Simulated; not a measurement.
Species: Hs XVI. Configuration: [Hg] 5f(5/2: 5, 7/2: 6) 6p(1/2: 2, 3/2: 0) (not the ground configuration). All-electron calculation, Dirac Kohn-Sham, relativistic LDA (MacDonald-Vosko exchange, VWN5 correlation), spin-unpolarised, spherical densities, finite nucleus; Fermi nuclear charge, rms radius 5.97 fm (estimated from 0.836 A^(1/3) + 0.57 fm). Program: a radial shooting solver on a logarithmic mesh with Libxc functionals.

Normalised radial functions P(r) = r R(r) (large component), r in bohr:

```
   r/bohr * 6s1/2, o 6p1/2 (the largest magnitude, 1.26, reaches the edge; | marks zero, & curves that meet)
0.0007122                             |o *
 0.001088                             |o *
 0.001663                             |o  *
 0.002562                             | o *
 0.003914                             | o *
 0.005981                             |  &
  0.00914                             |*   o
  0.01397                           * |     o
  0.02134                        *    |     o
  0.03261                       *     | o
  0.05023                         o   |*
  0.07676                     o       |       *
   0.1173                             o *
   0.1792                  *          |          o
   0.2739                            o*
   0.4185              o              |               *
   0.6395                   *         |       o
    0.985  *                          |                          o
    1.505                   *         |           o
      2.3                            *|o
    3.514                             &
```

6s1/2: eigenvalue -357.15 eV, 5 radial nodes at r = 0.0112, 0.0484, 0.126, 0.272, 0.566 bohr, <r> = 0.956 bohr, 90 % of the charge inside 1.33 bohr. 6p1/2: eigenvalue -320.59 eV, 4 radial nodes at r = 0.0389, 0.118, 0.269, 0.579 bohr, <r> = 1.00 bohr, 90 % of the charge inside 1.40 bohr.

Cost: the run behind this needed 0.19 s of wall time on one thread (processor not recorded).
